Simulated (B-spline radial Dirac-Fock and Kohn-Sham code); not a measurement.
Kohn-Sham estimates against Dirac-Fock for the levels of Md⁸⁷⁺

System: Md⁸⁷⁺, [Ne] 3s2 3p2.

The density-functional columns are spherical, spin-unpolarised Dirac-Kohn-Sham results without Breit or QED terms: −ε is minus the orbital energy of the initial state and ΔSCF the difference of two total energies. The reference in the last column comes from relaxed Dirac-Fock hole states (ΔSCF) with Breit and QED corrections and a finite nucleus. All numbers are from a radial finite-basis atomic code, in eV; a selection of levels is shown. For the 1s level of heavy atoms much of the gap between ΔSCF and the reference is the Breit and QED part, -1012.8 eV here; for other levels the error of the functional can be larger.

```
     level    LDA −ε  LDA ΔSCF  Dirac-Fock
    K (1s)  154699.5  155681.1    154652.8
   L1 (2s)   36847.8   37089.4     37061.7
L2 (2p1/2)   36105.2   36410.9     36206.8
L3 (2p3/2)   29810.9   30046.3     29977.9
   M1 (3s)   14812.6   14909.1     14867.4
 M2,3 (3p)   13384.8   13479.9     13449.2
```

Values without a named source are computed, but for edge energies of neutral atoms, which are taken from tables.
